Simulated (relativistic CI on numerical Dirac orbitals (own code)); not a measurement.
Method of calculation: Dirac-Coulomb-Breit CI, separate exchange-only KLI orbitals for each configuration, model QED (radiative potential, 1s self-energy scaled to tabulated hydrogen-like ionisation energies), unscaled Slater integrals (own radial code, finite nucleus).

CI space (outside the closed core [Ne]): 3s²3p², 3s²3p3d, 3s3p³, 3s²3d², 3p⁴, 3s3p²3d, 3p²3d², 3s3p3d², 3p³3d, 3s²3d4s, 3s²3d4p, 3s²3p4s, 3s3p3d4s, 3p³4s, 3s²3p4p, 3s3p3d4p, 3p³4p, 3s²3p4d, 3s²3p4f, 3p²3d4s, 3s3p²4s, 3p²3d4p, 3s3p²4p, 3s3p²4d, 3s3p²4f, 3s²4s², 3s²3p5s, 3s²4s4p, 3s²3p5p, 3s²3p5d, 3s²3p5f, 3s²4p², 3s²3p5g, 3s3p4s², 3s3p4s4p, 3s3p²5s. Levels of other configurations are missing.

At this charge energies of transitions that change n are usually good to better than 1 %, and those within a shell (Δn = 0) to a few per cent.

Outline of the computed level scheme of Pa LXXVIII. Lowest level of each configuration: 3s²3p² ³P0 at 0.00 eV; 3s3p³ ³P°2 at 1215.14 eV; 3s²3p3d ³F°2 at 1260.26 eV; 3s3p²3d ³D1 at 1507.40 eV; 3p⁴ ³P2 at 2479.78 eV.

Some strong electric-dipole decays among the lowest 45 levels: 3s²3p3d ³D°1 → 3s²3p² ³P0 (3.2e+13 s⁻¹); 3s3p²3d ³D1 → 3s3p³ ¹P°1 (3.0e+13 s⁻¹); 3s²3p3d ³P°1 → 3s²3p² ³P1 (2.6e+13 s⁻¹); 3s²3p3d ³D°2 → 3s²3p² ¹D2 (2.6e+13 s⁻¹); 3s²3p3d ³P°0 → 3s²3p² ³P1 (2.2e+13 s⁻¹); 3s3p²3d ³D2 → 3s3p³ ³P°2 (2.1e+13 s⁻¹); 3s3p²3d ³P0 → 3s3p³ ¹P°1 (2.0e+13 s⁻¹); 3s3p²3d ³D1 → 3s²3p3d ³F°2 (1.7e+13 s⁻¹).

LS names give the leading component of a level, which can be under half, so a name can repeat, a term be missing and a line seem to break the LS rules.

Timing: the run behind this took 6.1 s of wall time on one thread (processor not recorded).
